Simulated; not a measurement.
Initial-state core-level shifts of neutral meitnerium when its valence configuration changes from [Rn] 5f14 6d7 7s2. Calculated with a radial shooting solver on a logarithmic mesh with Libxc functionals: scalar-relativistic Kohn-Sham, r2SCAN, spin-polarised, spherical densities, finite nucleus; open shells are filled with parallel spins first (spin-orbit coupling, left out, can overturn this in heavy ions); meta-GGA in the generalised Kohn-Sham scheme; Fermi nuclear charge, rms radius 6.02 fm (estimated from 0.836 A^(1/3) + 0.57 fm). Shifts are changes of the shell-averaged eigenvalues in eV (positive: less bound); the change of the density at the nucleus, which sets a Mossbauer isomer shift, is in e/bohr^3, on a base of 3.074e+07.

| valence | 1s | 4p | 4d | 6p | density at nucleus |
|---|---|---|---|---|---|
| 5f14 6d5 7s2 7p2 | -7.559 | -7.652 | -7.653 | -7.021 | +491 |
| 5f14 6d6 7s2 7p1 | -3.866 | -3.910 | -3.911 | -3.645 | +240 |
| 5f13 6d8 7s2 | -7.767 | -8.622 | -8.607 | -2.672 | +678 |
| 5f12 6d9 7s2 | -15.646 | -17.382 | -17.348 | -5.251 | +1354 |
| 5f13 6d7 7s2 7p1 | -11.898 | -12.796 | -12.781 | -6.557 | +942 |
| 5f14 6d7 7s1 7p1 | -2.088 | -2.067 | -2.067 | -2.095 | -1036 |
| 5f14 6d7 7s1.5 7p0.5 | -1.151 | -1.140 | -1.140 | -1.152 | -488 |
| 5f14 6d8 7s1 | +1.527 | +1.591 | +1.592 | +1.373 | -1159 |
| 5f13 6d8 7s1 7p1 | -9.962 | -10.794 | -10.778 | -4.877 | -462 |

Run times: 10 timed runs behind this took 0.41 to 0.45 s of wall time each (median 0.42 s), on one thread (processor not recorded).
